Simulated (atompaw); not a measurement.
**Logarithmic derivatives: Ge, PAW (atompaw)**

- Element: germanium
- Generator: atompaw 4.2.0.5
- Type: PAW
- Functional: PBE
- Relativity: scalar-relativistic
- Frozen core: [Ar]
- Valence charge: 14
- Reference configuration: 3d10 4s2 4p0 (charge +2)
- Partial waves: 4s (bound); 4s channel at -0.3 Ry; 4p (bound, empty); 4p channel at 1.7 Ry; 3d (bound); 3d channel at -0.25 Ry
- Local potential: bessel scheme, radius 1.45 bohr
- Core correction: smooth core density matched at 1.40 bohr
- Augmentation charge: besselshape compensation charge, radius 1.70 bohr; PAW radius 1.85 bohr; waves and projectors: bloechl

The phase is arctan(r·u′/u) with u = r·R(r), unwrapped; energies in Ry, scanned from -6 to 5 Ry. A pole is an energy at which the radial function vanishes at the test radius. The pseudo phase is shifted by a multiple of π to meet the all-electron one at the reference energy, and phase errors are pseudo minus all-electron; the curves can meet again beyond the range given. Levels narrower than the energy grid can be missing from the lists of poles.

```csv
channel,radius (bohr),reference energy (Ry),"poles, all-electron","poles, pseudo",unbroken range about the reference energy with phases within 0.05 rad,phase error 1 Ry above the reference energy (rad)
s,1.85,-2.15,1.62,1.65,the whole range,+0.000
p,1.85,-1.46,3.29,"-0.00, 3.33",below -0.1,-0.008
d,1.85,-3.62,-3.46,-3.46,the whole range,+0.001
```

Note: ghost state, extra bound levels that the all-electron valence spectrum of the same l lacks: s at -26.4 eV. A true bound ghost makes a file unfit for plane-wave use.

Phases in the p channel:

```json
{"E (Ry)": "-6.00", "all-electron": "1.290", "pseudo": "1.285"}
{"E (Ry)": "-5.52", "all-electron": "1.270", "pseudo": "1.266"}
{"E (Ry)": "-5.04", "all-electron": "1.246", "pseudo": "1.241"}
{"E (Ry)": "-4.56", "all-electron": "1.215", "pseudo": "1.211"}
{"E (Ry)": "-4.08", "all-electron": "1.176", "pseudo": "1.172"}
{"E (Ry)": "-3.60", "all-electron": "1.123", "pseudo": "1.120"}
{"E (Ry)": "-3.12", "all-electron": "1.050", "pseudo": "1.047"}
{"E (Ry)": "-2.64", "all-electron": "0.939", "pseudo": "0.936"}
{"E (Ry)": "-2.16", "all-electron": "0.758", "pseudo": "0.757"}
{"E (Ry)": "-1.68", "all-electron": "0.444", "pseudo": "0.443"}
{"E (Ry)": "-1.20", "all-electron": "-0.067", "pseudo": "-0.068"}
{"E (Ry)": "-0.72", "all-electron": "-0.614", "pseudo": "-0.618"}
{"E (Ry)": "-0.24", "all-electron": "-0.975", "pseudo": "-0.989"}
{"E (Ry)": "0.24", "all-electron": "-1.181", "pseudo": "-4.313"}
{"E (Ry)": "0.72", "all-electron": "-1.306", "pseudo": "-4.447"}
{"E (Ry)": "1.20", "all-electron": "-1.389", "pseudo": "-4.531"}
{"E (Ry)": "1.68", "all-electron": "-1.449", "pseudo": "-4.590"}
{"E (Ry)": "2.16", "all-electron": "-1.494", "pseudo": "-4.635"}
{"E (Ry)": "2.64", "all-electron": "-1.530", "pseudo": "-4.671"}
{"E (Ry)": "3.12", "all-electron": "-1.561", "pseudo": "-4.701"}
{"E (Ry)": "3.60", "all-electron": "-1.587", "pseudo": "-4.726"}
{"E (Ry)": "4.08", "all-electron": "-1.612", "pseudo": "-4.749"}
{"E (Ry)": "4.56", "all-electron": "-1.635", "pseudo": "-4.771"}
```

Run time: the atompaw run behind this took 2.4 s of wall time on one thread (processor not recorded).
